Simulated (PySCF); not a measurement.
From results back to the method.

C₂H₁₀AlAs.
Bonds: C1–Al2, Al2–C3, Al2–As4. Hydrogens: H5, H6, H7 on C1; H8 on Al2; H9, H10, H11 on C3; H12, H13, H14 on As4.

The closed-shell ground state was solved 6 times with PySCF (density fitting, gas phase), always with PBE0, in these basis sets: 6-31G, STO-3G, aug-cc-pVDZ, cc-pVDZ, pcSseg-0 and pcSseg-2. Geometry: PBE0-D3(BJ)/def2-SVP; no solvent, vibrations or thermal averaging. The calculation is non-relativistic and has no spin–orbit coupling, an omission that weighs most on arsenic.

```
row  total energy (Eh)  HOMO (eV)  LUMO (eV)  dipole (D)
  P         -2559.9975      -7.16       0.00        3.43
  Q         -2559.6058      -7.10       0.19        3.52
  R         -2560.0069      -7.28      -0.65        3.32
  S         -2560.1198      -7.29      -0.29        3.36
  T         -2557.0242      -7.41       0.05        3.96
  U         -2530.9861      -4.58       5.21        4.49
```

Q: Which basis belongs to which row?

A: P = cc-pVDZ, Q = 6-31G, R = aug-cc-pVDZ, S = pcSseg-2, T = pcSseg-0, U = STO-3G. From the lowest total energy up: pcSseg-2 (318 functions) 0 eV; aug-cc-pVDZ (199 functions) +3.07 eV; cc-pVDZ (123 functions) +3.33 eV; 6-31G (78 functions) +13.99 eV; pcSseg-0 (76 functions) +84.23 eV; STO-3G (47 functions) +792.77 eV.

Wall-clock times with 14 atoms in the input: PBE0/STO-3G NMR shielding, 3.7 s; PBE0/pcSseg-0 NMR shielding, 6.3 s; PBE0/6-31G NMR shielding, 6.8 s; PBE0/cc-pVDZ NMR shielding, 12 s; PBE0/aug-cc-pVDZ NMR shielding, 23 s; PBE0/pcSseg-2 NMR shielding, 50 s. They ran on one thread of Arm Neoverse V1 or Arm Neoverse V2. The times give a sense of scale, and aren't a controlled comparison. The hosts were shared with other jobs.
